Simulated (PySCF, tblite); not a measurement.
Isomers of C4H16Si3, one GFN2-xTB conformer each. Single-point energies are computed at PBE0/pcSseg-1 (PySCF, gas phase, no added dispersion term), electronic only.

| SMILES | GFN2-xTB relative energy (kJ/mol) |
| --- | --- |
| C[SiH2][C@H](C)[SiH2]C[SiH3] | 20.8 |
| C[SiH2]C[C@@H]([SiH3])C[SiH3] | 0.0 |
| CC[Si]([SiH3])([SiH3])CC | 50.9 |

Conformers: `[CH3:1][SiH2:2][C@H:3]([CH3:4])[SiH2:5][CH2:6][SiH3:7]` with C1–Si2–C3–C4 -177°, Si2–C3–Si5–C6 178°, C3–Si5–C6–Si7 -179°; `[CH3:1][SiH2:2][CH2:3][C@@H:4]([SiH3:5])[CH2:6][SiH3:7]` with C1–Si2–C3–C4 165°, Si2–C3–C4–Si5 64°, C3–C4–C6–Si7 63°; `[CH3:1][CH2:2][Si:3]([SiH3:4])([SiH3:5])[CH2:6][CH3:7]` with C1–C2–Si3–Si4 177°, C2–Si3–C6–C7 62°.

What does PBE0/pcSseg-1 give for the same structures?

```
                       SMILES  PBE0/pcSseg-1 E (Eh)  PBE0/pcSseg-1 (kJ/mol)  GFN2-xTB (kJ/mol)  point group
 C[SiH2][C@H](C)[SiH2]C[SiH3]           -1029.92395                     0.0               20.8           C1
     CC[Si]([SiH3])([SiH3])CC           -1029.91275                    29.4               50.9            –
C[SiH2]C[C@@H]([SiH3])C[SiH3]           -1029.89788                    68.5                0.0           C1
```

GFN2-xTB puts C[SiH2]C[C@@H]([SiH3])C[SiH3] lowest instead; measured from each level's own lowest isomer, the values differ by up to 68.5 kJ/mol (C[SiH2]C[C@@H]([SiH3])C[SiH3]: 0.0 against 68.5). 

Which frontier levels, dipoles and rotational constants go with these structures?

```csv
SMILES,"HOMO (eV, PBE0/pcSseg-1)",LUMO (eV),dipole (D),"A, B, C (MHz)"
C[SiH2][C@H](C)[SiH2]C[SiH3],-7.82,0.47,1.01,"2787, 558.8, 488.0"
CC[Si]([SiH3])([SiH3])CC,-7.91,-0.31,1.27,"1209, 1055, 837.3"
C[SiH2]C[C@@H]([SiH3])C[SiH3],-7.81,0.45,0.54,"1441, 806.4, 544.3"
```

What happens when harmonic zero-point energies from GFN2-xTB frequencies are added?

```tsv
SMILES	ZPE (kJ/mol)	electronic (kJ/mol)	with ZPE (kJ/mol)
C[SiH2][C@H](C)[SiH2]C[SiH3]	459.4	0.0	0.0
CC[Si]([SiH3])([SiH3])CC	468.5	29.4	38.5
C[SiH2]C[C@@H]([SiH3])C[SiH3]	455.0	68.5	64.1
```

The zero-point energies span 13.5 kJ/mol. The order is unchanged.

As an exercise, what shares would exp(−E/RT) give at 2000 K from these electronic energies alone (no entropy, no degeneracies)?

RT = 16.629 kJ/mol: C[SiH2][C@H](C)[SiH2]C[SiH3] 84.3 %, CC[Si]([SiH3])([SiH3])CC 14.4 %, C[SiH2]C[C@@H]([SiH3])C[SiH3] 1.4 %.

Wall times with 23 atoms in the input: PBE0/pcSseg-1 NMR shielding in PySCF (3 runs), 56 to 83 s each. They ran on one thread of Arm Neoverse N1 or Arm Neoverse V2. The times give a sense of scale. The hosts were shared with other jobs, which can slow a run.
